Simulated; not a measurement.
PBE against PBE0 for TiOF2, multiplicity 1. Each level is taken at its own relaxed geometries (where no basis is named, def2-TZVP; DFT functionals carry a dispersion term only where D3 is named).

The structure compared is the lowest at PBE0 among those that both levels reach and that pass the checks made (modes over 15 cm⁻¹, clear bonding, no singlet with degenerate open orbitals and, where defined, T1 under 0.022 for singlets or 0.03 for open shells and <S²> within 0.1 of the pure value). Its geometry at PBE0:

```xyz
4

Ti    -0.0072     0.0000     0.0607
O      1.5846     0.0000     0.0345
F     -0.7887     1.6052    -0.0476
F     -0.7887    -1.6052    -0.0476
```
Charge 0, spin multiplicity 1.

```json
[
 {"quantity": "mean F–Ti bond (Å)", "PBE": "1.802", "PBE0": "1.789", "PBE − PBE0": "+0.013"},
 {"quantity": "mean O–Ti bond (Å)", "PBE": "1.618", "PBE0": "1.592", "PBE − PBE0": "+0.026"},
 {"quantity": "highest mode (cm⁻¹)", "PBE": "1042", "PBE0": "1111", "PBE − PBE0": "-70"},
 {"quantity": "harmonic zero-point energy (kcal/mol)", "PBE": "4.28", "PBE0": "4.40", "PBE − PBE0": "-0.12"}
]
```

The ab initio and DFT runs are restricted. Only some starts were tried; other isomers or loose complexes may lie lower. Modes are matched by rank, not by symmetry. 

PBE0 is itself an approximate functional, so these are differences between two approximations. Differences are taken before rounding.
Like structures have the same bonds, angles within 12° and torsions within 30°; open shells and d-metal species must also agree within 0.045 Å and 12 % in the top mode, and such a diatomic may not be both longer by over 0.015 Å and stiffer by over 3 % at one level, to screen out the grossest mismatches of electronic state.
Bonds are judged by distance (1.2 times the sum of covalent radii, 1.32 for bridging hydrogen, 1.5 where pieces are held stiffly; atoms across a flat four-ring of two O, N, S or halogen bridges, and doubly bridged s-block atoms, are not joined).
